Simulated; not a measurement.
`NC[S][GeH3]` + H₂S → `SC[S][GeH3]` + NH₃  (substitution at a C–N bond)

Calculated with an electronic-structure code (gas phase, PBE0-D4/def2-TZVP geometries, no zero-point term in ΔE). CCSD(T)/CBS adds triple-zeta CCSD(T) − MP2 to the extrapolated MP2 energy (def2 sets, frozen cores). This one scheme is used for every species. Functionals use def2-TZVPP. B3LYP here is the variant with VWN-RPA as its local correlation; programs differ in this. For Ge outer-core shells are correlated without core-valence functions, which leaves a few kJ/mol of doubt a bond. Scalar relativity is left out up to krypton. Each species was taken in one conformer, which may not be the lowest.

`NC[S][GeH3]`:

Z-matrix (Å, degrees):
```
C
S 1 1.817
N 1 1.443 2 111.0
H 1 1.092 2 109.0 3 -119.6
H 1 1.098 2 104.6 3 125.2
Ge 2 2.225 1 97.4 3 48.7
H 3 1.013 1 111.3 2 -173.5
H 3 1.013 1 110.9 2 65.4
H 6 1.539 2 104.6 1 161.0
H 6 1.536 2 108.8 1 43.0
H 6 1.534 2 112.7 1 -80.4
```

H₂S:

Z-matrix (Å, degrees):
```
S
H 1 1.341
H 1 1.341 2 92.3
```

`SC[S][GeH3]`:

Z-matrix (Å, degrees):
```
C
S 1 1.805
S 1 1.812 2 110.5
H 1 1.090 2 110.3 3 122.1
H 1 1.090 2 105.7 3 -119.8
Ge 2 2.228 1 99.8 3 -65.5
H 3 1.346 1 96.8 2 167.4
H 6 1.533 2 112.3 1 83.0
H 6 1.535 2 104.8 1 -157.4
H 6 1.537 2 107.6 1 -39.0
```

NH₃:

Z-matrix (Å, degrees):
```
N
H 1 1.013
H 1 1.013 2 107.1
H 1 1.013 2 107.1 3 -114.5
```

```tsv
level	ΔE (kcal/mol)	difference from CCSD(T)/CBS
PBE-D4	-3.0	0.5
r2SCAN-D4	-2.6	0.9
PBE0-D4	-2.6	0.9
ωB97X-V	-1.9	1.6
B2PLYP	-2.4	1.1
PBE	-2.6	0.9
r2SCAN	-2.5	1.0
PBE0	-2.2	1.3
B3LYP	-1.8	1.7
HF/def2-TZVPP	-0.3	3.2
MP2/def2-TZVPP	-3.5	0.0
CCSD/def2-TZVPP	-1.7	1.8
CCSD(T)/def2-TZVPP	-2.2	1.3
SCS-MP2/def2-QZVPP	-3.6	-0.1
HF/CBS(def2)	-0.5	3.0
MP2/CBS(def2)	-4.9	-1.4
CCSD(T)/CBS	-3.5	0
```

Largest T1 diagnostic among the species: 0.011.

In def2-TZVPP, CCSD(T) changes the Hartree–Fock value by −1.9 kcal/mol (the triples alone add −0.5 kcal/mol) and MP2 changes it by −3.2 kcal/mol. The D4 term adds −0.8 kcal/mol with B3LYP and −0.4 kcal/mol with PBE0; it sums over pairs of atoms, weighted by their polarisabilities, and B3LYP, whose exchange is more repulsive, gets the larger term.

CCSD(T)/CBS has its own doubt, a few kJ/mol and more with outer-core shells, so smaller differences from it don't rank the levels.

Wall-clock times of runs on species here (3 to 11 atoms): PBE0-D4/def2-TZVPP single point (4 runs), 0.25 to 3.9 s each on 2 to 4 threads; r2SCAN-D4/def2-TZVPP single point (4 runs), 0.45 to 6 s each on 2 to 4 threads; wB97X-V/def2-TZVPP single point (4 runs), 0.45 to 9 s each on 2 to 4 threads; CCSD(T)/def2-QZVPP single point (2 runs), 8 to 10 s each on 2 threads; PBE0-D4/def2-TZVP relaxation (4 runs), 0.6 to 36 s each on 2 to 4 threads; CCSD(T)/def2-TZVPP single point (4 runs), 0.3 s to 2.9 min each on 2 to 4 threads. They ran on various AMD EPYC, Arm Neoverse and Intel Xeon processors (where recorded). Some hosts were shared, so the times are rough. The program was a development build.
